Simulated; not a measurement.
Species: CH$_{3}$Cl$_{2}$Si (charge -1, singlet). It need not be the lowest isomer of its formula. Whether it binds its extra electron was not tested at this geometry. 
Geometry from a B3LYP-D3(BJ)/def2-TZVP optimisation:
SMILES: [SiH](Cl)(Cl)[CH2-]
```xyz
7

Si    -0.4207    -0.0590     0.5334
C     -2.1339    -0.2231     0.3694
Cl     0.6688    -1.5568    -0.5312
Cl     0.7397     1.6939    -0.1810
H      0.1077    -0.0868     1.9189
H     -2.7542     0.2904     1.1015
H     -2.6050    -0.3704    -0.5973
```
Charge -1, spin multiplicity 1.

Basis-set convergence of Hartree-Fock and MP2 correlation energies (hartree) with the program. Valence correlation only, unless marked. Spin-orbit coupling is left out. Non-relativistic. This anion needs diffuse functions, which these sets lack.

| basis | functions | E(HF) | E(corr, MP2) |
|---|---|---|---|
| cc-pV(D+d)Z | 98 | -1247.64846 | -0.52037 |
| cc-pV(T+d)Z | 189 | -1247.70977 | -0.68698 |
| cc-pV(Q+d)Z | 337 | … | … |

Problem. What belongs in the gaps?

Solution. 
- cc-pV(Q+d)Z, E(HF): -1247.72538
- cc-pV(Q+d)Z, E(corr, MP2): -0.75005
